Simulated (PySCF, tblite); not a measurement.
Species: C₄H₇BrCl₂Si.
Numbering: `[Cl:1][C@@H:2]([C@H:3]([Cl:4])[Br:5])[C@@H:6]1[CH2:7][SiH2:8]1` (hydrogens: H9 on C2; H10 on C3; H11 on C6; H12, H13 on C7; H14, H15 on Si8)

Jobs on this species (15 atoms, 114 electrons) with PySCF (density fitting) and tblite. Hardware of each: an Arm Neoverse N1 with one thread, on a shared host. Times come from a shared host and carry two figures at best.

| level and settings | work | basis functions | SCF cycles | wall time |
| --- | --- | --- | --- | --- |
| PBE0/pcSseg-1 | shieldings, ring-centre shieldings, charges and field gradients | 216 | ? | ? |
| GFN2-xTB | Hessian by finite differences | – | – | – |
| GFN2-xTB | L-BFGS relaxation | – | – | – |

Q: Fill in the missing figures.

A: 
- PBE0/pcSseg-1; shieldings, ring-centre shieldings, charges and field gradients: 78 s, 12 SCF cycles
